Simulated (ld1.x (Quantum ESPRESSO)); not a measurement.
# Configuration tests for Hf (Z = 72) (TM)

- Element: Hf
- Generator: ld1.x (Quantum ESPRESSO) 7.5
- Type: norm-conserving Troullier–Martins (Kleinman–Bylander form)
- Functional: PBE
- Relativity: scalar-relativistic
- Frozen core: [Kr] 4d10 4f14
- Valence charge: 12
- Reference configuration: 5s2 5p6 5d2 6s1.75 6p0.25
- Partial waves: 5s (bound): rc 2.00 bohr; 5p (bound): rc 2.15 bohr; 5d (bound): rc 2.95 bohr
- Local potential: all-electron potential smoothed inside 2.00 bohr (lloc = -2)
- Core correction: a·sin(br)/r model core inside 0.95 bohr

Occupied shells without a wave of their own: 6p, 6s. They enter only through the test configuration that unscreens the potential, and ld1.x also counts them in the model core charge.

Energies are relative to the spin-unpolarised reference configuration 5s2 5p6 5d2 6s1.75 6p0.25; without spin polarisation the order of configurations can differ from experiment.

ld1.x takes every shell without a wave as core, so the model core holds the 6p, 6s electrons as well and exchange and correlation see them twice. This cancels in the reference configuration, but the file is broken for other ones, and its errors say nothing about a proper core correction.

```tsv
valence configuration	charge	ΔE all-electron (eV)	error AE − PS (meV)
5s2 5p6 5d2 6s2 6p0	0	-0.934	+134
5s2 5p6 5d2 6s1 6p0	+1	7.042	-637
5s2 5p6 5d2 6s0 6p0	+2	21.221	-2041
5s1 5p6 5d2 6s2 6p0	+1	72.151	-368
5s2 5p6 5d1 6s2 6p0	+1	5.564	+116
5s2 5p6 5d2 6s1.5 6p0	+0.5	2.320	-183
5s2 5p6 5d2 6s1 6p1	0	2.891	-462
```

The potential misses its own reference levels by up to 0.6 eV.

The calculation behind this took 2.2 s of wall time on one thread (processor not recorded).
